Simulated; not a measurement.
Basis sets compared for `c1coc(-c2ccc(-c3ccc(-c4ccc(-c5ccc(-c6ccc(-c7ccc(-c8ccco8)o7)o6)o5)o4)o3)o2)c1`. Charge 0, multiplicity 1. Geometry PBE-D4/def2-SVP. The program on 2 threads of AMD EPYC 7R13 on a shared host and a share (18 GiB) of an NVIDIA H100 80GB HBM3; times are rough, and most runs start from earlier orbitals.

Cartesian coordinates in Å:
```
C 3.999 2.869 -9.805
C 3.730 3.968 -10.590
O 2.813 4.776 -9.983
C 2.487 4.190 -8.789
C 1.527 4.872 -7.969
C 0.818 6.056 -8.127
C 0.015 6.199 -6.962
C 0.280 5.093 -6.161
C -0.219 4.686 -4.880
C -1.138 5.262 -4.007
C -1.230 4.394 -2.886
C -0.361 3.338 -3.138
C -0.014 2.165 -2.396
C 0.853 1.106 -2.644
C 0.761 0.240 -1.521
C -0.158 0.818 -0.653
C -0.675 0.437 0.626
C -1.596 1.029 1.483
C -1.701 0.173 2.612
C -0.837 -0.892 2.380
C -0.511 -2.056 3.144
C 0.346 -3.130 2.932
C 0.226 -3.972 4.072
C -0.698 -3.363 4.914
C -1.240 -3.708 6.193
C -2.166 -3.085 7.022
C -2.299 -3.914 8.170
C -1.448 -4.994 7.974
C -1.144 -6.151 8.767
C -0.298 -7.234 8.582
C -0.447 -8.056 9.743
C -1.364 -7.421 10.550
O -1.794 -6.265 9.967
O -0.803 -4.871 6.772
O -1.147 -2.198 4.350
O -0.212 -0.733 1.171
O -0.630 1.990 -1.185
O 0.253 3.515 -4.349
O 1.201 4.287 -6.777
C 3.194 3.008 -8.631
H 4.694 2.056 -10.042
H 4.091 4.307 -11.566
H 0.881 6.731 -8.987
H -0.679 7.013 -6.729
H -1.678 6.201 -4.167
H -1.851 4.513 -1.994
H 1.474 0.989 -3.538
H 1.296 -0.700 -1.352
H -2.123 1.970 1.300
H -2.327 0.303 3.500
H 0.980 -3.278 2.052
H 0.745 -4.915 4.270
H -2.677 -2.141 6.810
H -2.937 -3.756 9.045
H 0.345 -7.405 7.712
H 0.063 -9.001 9.958
H -1.799 -7.652 11.527
H 3.131 2.334 -7.771
```

B3LYP takes the VWN-RPA correlation. Single mean-field runs in def2-SVP, def2-mTZVP are fitted with def2-universal-jkfit.

Binding counts from free atoms (C triplet, O triplet, H doublet) in the same basis, without a counterpoise term.

```
               level  functions  energy (Eh)  HOMO (eV)  LUMO (eV)  binding per atom (eV)  wall time
r2SCAN-D4/def2-mTZVP        854   -1831.5340      -4.23      -2.53                   5.37       15 s
      B3LYP-D4/6-31G        396   -1831.4629      -4.57      -1.85                   5.16       13 s
```

Q: Estimate the rows for r2SCAN-D4/def2-SVP, B3LYP-D4/def2-SVP.

A: 
```tsv
level	functions	energy (Eh)	HOMO (eV)	LUMO (eV)	binding per atom (eV)	wall time
r2SCAN-D4/def2-SVP	650	-1829.6383	-4.27	-2.53	5.51	9.5 s
B3LYP-D4/def2-SVP	650	-1830.7067	-4.65	-2.02	5.46	9 s
```
